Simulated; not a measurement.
Gas-phase electronic energies from the program, PBE0-D4/def2-TZVP geometries. CCSD(T)/CBS adds triple-zeta CCSD(T) − MP2 to the extrapolated MP2 energy (def2 sets, frozen cores). DFT in def2-TZVPP. For Na outer-core shells are correlated without core-valence functions, which leaves a few kJ/mol of doubt a bond. One conformer a species, not always the lowest.

Consider the redistribution: `C=N[SiH](N)Cl` + `[OH][Na]` → `C=N[SiH](N)O` + `[Na][Cl]`.

`C=N[SiH](N)Cl`:

```xyz
10

C     1.885    0.394    0.587
N     0.843    0.756   -0.014
Si   -0.421   -0.235   -0.652
N    -1.954    0.125   -0.016
Cl   -0.081   -2.228   -0.220
H     2.607    1.139    0.939
H     2.135   -0.656    0.796
H    -0.399   -0.038   -2.114
H    -2.364    1.034   -0.159
H    -2.251   -0.290    0.852
```

`[OH][Na]`:

Z-matrix (Å, degrees):
```
O
Na 1 1.929
H 1 0.951 2 179.9
```

`C=N[SiH](N)O`:

Z-matrix (Å, degrees):
```
Si
N 1 1.735
O 1 1.647 2 107.0
N 1 1.709 2 114.0 3 121.1
H 1 1.482 2 107.0 3 -121.5
C 2 1.258 1 125.1 3 -0.0
H 3 0.958 1 116.3 2 167.6
H 4 1.008 1 120.2 2 -55.9
H 4 1.008 1 118.7 2 85.7
H 6 1.100 2 123.9 1 0.2
H 6 1.097 2 120.2 1 -179.8
```

`[Na][Cl]`:

Cartesian coordinates in Å:
```
Na 0.213 -1.029 -0.534
Cl -0.213 1.029 0.534
```

**Question.** Is it downhill or uphill in electronic energy at CCSD(T)/CBS, and by how much? (An estimate is asked.)

**Answer.** The calculation gave: Downhill: ΔE = -35.2 kcal/mol.

**Question.** What do these levels give: PBE-D4, PBE0-D4, ωB97M-V, CCSD/def2-TZVPP, MP2/def2-QZVPP, MP2/CBS(def2)? (An estimate is asked.)

**Answer.** The program gave: PBE-D4 -33.2, PBE0-D4 -36.0, ωB97M-V -36.5, CCSD/def2-TZVPP -37.8, MP2/def2-QZVPP -34.1, MP2/CBS(def2) -33.5 kcal/mol.

Largest T1 diagnostic among the species: 0.012.

The D4 term adds +1.0 kcal/mol with B3LYP and +0.5 kcal/mol with PBE0; it sums over pairs of atoms, weighted by their polarisabilities, and B3LYP, whose exchange is more repulsive, gets the larger term. In def2-TZVPP, CCSD(T) changes the Hartree–Fock value by +7.8 kcal/mol (the triples alone add +1.0 kcal/mol) and MP2 changes it by +9.6 kcal/mol. From PBE to PBE0 (25 % exact exchange), in def2-TZVPP and without D4, ΔE moves by −2.8 kcal/mol.

B3LYP here is the variant with VWN-RPA as its local correlation; programs differ in this.

Wall times of runs on species here (2 to 11 atoms): PBE-D4/def2-TZVPP single point (4 runs), 0.5 to 2.5 s each on 2 to 4 threads; PBE0-D4/def2-TZVPP single point (4 runs), 0.4 to 2.9 s each on 2 to 4 threads; CCSD(T)/def2-QZVPP single point (2 runs), 2.4 to 5.5 s each on 2 threads; PBE0-D4/def2-TZVP vibrational analysis (3 runs), 4.3 s to 2.2 min each on 2 to 4 threads; MP2/def2-QZVPP single point (2 runs), 20 to 21 s each on 4 threads; CCSD(T)/def2-TZVPP single point (4 runs), 0.55 s to 2.1 min each on 2 to 4 threads. They ran on various AMD EPYC, Arm Neoverse and Intel Xeon processors (where recorded). Some hosts were shared, so the times are rough. The program was a development build.
